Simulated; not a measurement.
A nudged elastic band was laid between two geometries of CF3 + H4Si (9 atoms, charge 0, multiplicity 2).

Method: UKS PBE0-D4/6-31G*.

```
movable images  : 9
climbing image  : yes
spring          : 5.0 eV/Å²
optimiser       : quadratic models (default)
start path      : through a guess of the saddle point
force threshold : 0.03 eV/Å
iteration limit : 60
end points      : relaxed
```

Image 0:

```xyz
9
Properties=species:S:1:pos:R:3
Si 0.000 0.000 -0.433
H 0.000 0.000 1.056
H 1.403 0.000 -0.928
H -0.701 1.215 -0.929
H -0.701 -1.215 -0.929
C 0.000 0.000 3.757
F -0.679 -1.057 4.156
F 1.255 -0.060 4.156
F -0.576 1.117 4.156
```

Image 10:

```xyz
9
Properties=species:S:1:pos:R:3
Si 0.001 0.000 -0.644
H 0.000 0.000 2.440
H 1.421 0.000 -1.088
H -0.710 1.230 -1.088
H -0.709 -1.230 -1.088
C 0.000 0.000 3.534
F -0.676 -1.052 3.999
F 1.249 -0.059 3.999
F -0.573 1.112 3.999
```

(1) What changes between the two ends?

(2) What energy profile does the band end with?

(3) What is the geometry of the highest image?

Answers

(1) Bonds broken: Si1–H2. Bonds formed: H2–C6. CF3 + H4Si becomes CHF3 + H3Si.

(2) It converged. The highest image is number 4 of 0 to 10, 0.195 eV above the first end and 0.890 eV above the last; the last end lies 0.694 eV below the first. A vibrational analysis at the climbing image gives one clearly imaginary mode, 818i cm⁻¹, and a faint second one (40i cm⁻¹) that may be numerical noise or a soft torsion: probably a first-order saddle point.

```tsv
image	path coordinate (Å)	energy (eV)	Si1–H2 (Å)	H2–C6 (Å)
0	0.00	0.000	1.49	2.70
1	0.37	0.008	1.49	2.46
2	0.74	0.039	1.49	2.21
3	1.11	0.106	1.50	1.96
4	1.48	0.195	1.61	1.62
5	1.79	-0.246	1.95	1.24
6	2.10	-0.561	2.29	1.11
7	2.41	-0.633	2.49	1.10
8	2.72	-0.671	2.68	1.10
9	3.03	-0.689	2.88	1.09
10	3.34	-0.694	3.08	1.09
```

(3) 
```xyz
9
Properties=species:S:1:pos:R:3
Si 0.000 0.000 -0.028
H 0.000 0.000 1.578
H 1.408 0.002 -0.510
H -0.705 1.219 -0.510
H -0.702 -1.220 -0.510
C 0.000 0.000 3.194
F -0.679 -1.055 3.617
F 1.253 -0.061 3.616
F -0.574 1.116 3.616
```

Time of the run: 4.5 min on 2 threads of Arm Neoverse V1, on a shared host, peak memory 0.26 GiB.
